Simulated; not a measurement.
Reactions of C2H8BSb, SMILES `CB[CH2][SbH2]`.

Isolated molecules relaxed with PBE0-D4/def2-TZVP; ΔE leaves out vibrations. CCSD(T)/CBS adds triple-zeta CCSD(T) − MP2 to the extrapolated MP2 energy (def2 sets, frozen cores). This one scheme is used for every species. Elements past krypton have def2 core potentials. For I, Sb, Se outer-core shells are correlated without core-valence functions, which leaves a few kJ/mol of doubt a bond. Scalar relativity is left out up to krypton. One conformer a species, not always the lowest. Close contacts that the SMILES don't draw, and that count in the energies: S···B 2.15 Å in `CBCS`.

**Question.** Order these by ΔE at CCSD(T)/CBS, lowest first. (An estimate is asked.)
A. `CB[CH2][SbH2]` + H₂S → `CBCS` + stibine
B. `CB[CH2][SbH2]` + CH₃OH → `CO[CH2][SbH2]` + `BC`
C. `CB[CH2][SbH2]` + `C#CO` → `C#C[O][SbH2]` + `CBC`
D. `CB[CH2][SbH2]` + H₂O → `CBO` + `[CH3][SbH2]`
E. `CB[CH2][SbH2]` + `OC=[Se]` → `CBOC=[Se]` + `[CH3][SbH2]`
F. `CB[CH2][SbH2]` + H₂S → `[SH][SbH2]` + `CBC`
G. `CB[CH2][SbH2]` + HI → `CBI` + `[CH3][SbH2]`
H. `CB[CH2][SbH2]` + `C=C=N` → `C=C=[N][SbH2]` + `CBC`

**Answer.** D (-100.9 kJ/mol), E (-85.4 kJ/mol), G (-40.1 kJ/mol), F (-31.6 kJ/mol), C (-5.2 kJ/mol), H (+6.6 kJ/mol), A (+51.2 kJ/mol), B (+134.5 kJ/mol).

Largest T1 diagnostic: 0.017, for `CBOC=[Se]`.

Wall times of runs on species here (2 to 12 atoms): PBE0-D4/def2-TZVP relaxation (20 runs), 0.6 to 78 s each; PBE0-D4/def2-TZVP vibrational analysis (17 runs), 0.8 s to 3.7 min each. They ran on 2 to 4 threads of various AMD EPYC, Arm Neoverse and Intel Xeon processors (where recorded). Some hosts were shared, and the program was a development build.
